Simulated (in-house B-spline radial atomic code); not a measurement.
# BSE on G0W0@HF excitations of Ts VI (Ts5+)

Method: BSE on G0W0@HF. Computed with an all-electron radial atomic-structure program (B-spline basis): linear response of the closed shell [Rn] 5f14 6d10 7s2 with a statically screened interaction on G0W0 levels; scalar-relativistic (spin-free one-electron X2C), finite nucleus, no spin-orbit coupling, no double excitations, S, P, D and F terms only; shells from n = 5 respond. Only terms of natural parity with L up to 3 were computed.

The configuration is carried over from the isoelectronic series.

Spin-orbit coupling is strong here, so these LS terms don't match observed levels.

Command:
```bash
python run_td.py task.json out
```
Settings (radii: box in bohr, nucleus in fm):
```
Z                        117
electrons                112
configuration            [Rn] 5f14 6d10 7s2
hamiltonian              x2c
method                   bse
box_radius               16.35
rms_radius               6.1289
intervals                69
```

Run time, properties included: 7.7 s on 1 thread of Arm Neoverse N1 (shared host).

The lowest states, in the order of their Tamm-Dancoff energies; the method's threshold (minus the highest G0W0 level) is 77.98 eV. Labels give the largest channel, * marks a mixed state, and oscillator strengths are full-response dipole values. Energies in eV:

```
     state  full response  Tamm-Dancoff  oscillator strength
7s → 7p 3P         22.015        22.089                    -
7s → 7p 1P         24.891        25.182                 1.61
6d → 7p 3P              ?             ?                    -
6d → 7p 3F          32.47         32.52                    -
6d → 7p 1F              ?             ?                    -
6d → 7p 1P          34.19         34.36                 1.59
7s → 6f 3F          40.30         40.33                    -
7s → 8s 3S          40.39         40.40                    -
7s → 8s 1S          41.19         41.23                    -
7s → 7d 3D          41.47         41.47                    -
```

Task: Where does 6d → 7p 1F lie?

Result: At 33.28 eV in full response, 33.29 eV in Tamm-Dancoff.

Task: Where does 6d → 7p 3P lie?

Result: At 32.12 eV in full response, 32.16 eV in Tamm-Dancoff.

Task: How large is the singlet-triplet splitting of 7s → 7p (P terms) in Tamm-Dancoff?

Result: 3.09 eV, from the unrounded values.

Task: What polarisabilities and dispersion coefficient does the method give?

Result: Dipole 5.7 bohr³, quadrupole 10.51 bohr⁵, C6 39.97 hartree·bohr⁶ for two such species.
